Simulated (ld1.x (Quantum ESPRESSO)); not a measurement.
**How hard is this nickel TM potential?**

```
Element                 : Ni (Z = 28)
Generator               : ld1.x (Quantum ESPRESSO) 7.5
Type                    : norm-conserving Troullier–Martins (Kleinman–Bylander form)
Functional              : BLYP
Relativity              : fully relativistic
Frozen core             : [Ar]
Valence charge          : 10
Reference configuration : 3d8 4s2 4p0
Partial waves           : 4s (bound): rc 2.15 bohr; 4p (bound, empty): rc 2.85 bohr; 3d (bound): rc 1.45 bohr
Local potential         : all-electron potential smoothed inside 2.70 bohr (lloc = -1)
Core correction         : none
```

Open shells are filled in proportion to 2j + 1 (rel_dist='average').

The pseudo-atom Hamiltonian at the reference potential is diagonalised in spherical Bessel functions j_l(qr) that vanish at 20 bohr, with q² up to the cutoff. All-electron valence levels (Ry): 4s -0.4116, 4p1/2 -0.0903, 4p3/2 -0.0866, 3d3/2 -0.6558, 3d5/2 -0.6382.

Question: How do the lowest levels (Ry) of each channel move with the cutoff, and are there ghosts?

Answer:

```tsv
cutoff (Ry)	s #1	s #2	p1/2 #1	p3/2 #1	p3/2 #2	d3/2 #1	d3/2 #2	d5/2 #1	f #1	f #2	Σ f·Δε (mRy)
8	-0.4063	-0.0009	-0.0899	-0.0862	0.0438	0.0567	0.1474	0.0567	0.1080	0.2381	5626.6
15	-0.4094	-0.0012	-0.0903	-0.0866	0.0437	0.0567	0.1472	0.0567	0.1080	0.2381	5620.0
21	-0.4108	-0.0013	-0.0903	-0.0866	0.0437	0.0566	0.1468	0.0566	0.1080	0.2381	5616.8
35	-0.4116	-0.0014	-0.0903	-0.0866	0.0437	0.0564	0.1451	0.0563	0.1080	0.2381	5613.1
45	-0.4116	-0.0014	-0.0903	-0.0866	0.0437	0.0555	0.1392	0.0555	0.1080	0.2381	5606.4
60	-0.4117	-0.0014	-0.0903	-0.0866	0.0437	-0.1635	0.0594	-0.1578	0.1080	0.2381	3881.4
90	-0.4117	-0.0014	-0.0903	-0.0866	0.0437	-0.6161	0.0579	-0.5998	0.1080	0.2381	311.5
110	-0.4117	-0.0014	-0.0903	-0.0866	0.0437	-0.6508	0.0579	-0.6334	0.1080	0.2381	39.0
160	-0.4117	-0.0014	-0.0903	-0.0866	0.0437	-0.6555	0.0579	-0.6379	0.1080	0.2381	2.8
200	-0.4117	-0.0014	-0.0903	-0.0866	0.0437	-0.6556	0.0579	-0.6381	0.1080	0.2381	1.3
300	-0.4117	-0.0014	-0.0903	-0.0866	0.0437	-0.6558	0.0579	-0.6382	0.1080	0.2381	0.0
400	-0.4117	-0.0014	-0.0903	-0.0866	0.0437	-0.6558	0.0579	-0.6382	0.1080	0.2381	0.0
```

Result: no extra level below or beside the all-electron valence levels (s, p1/2, p3/2, d3/2, d5/2, f tested); 10 mRy is reached at 140 Ry and 1 mRy at 230 Ry.

Time and hardware: the calculation behind this took 3.5 s of wall time on one thread (processor not recorded).
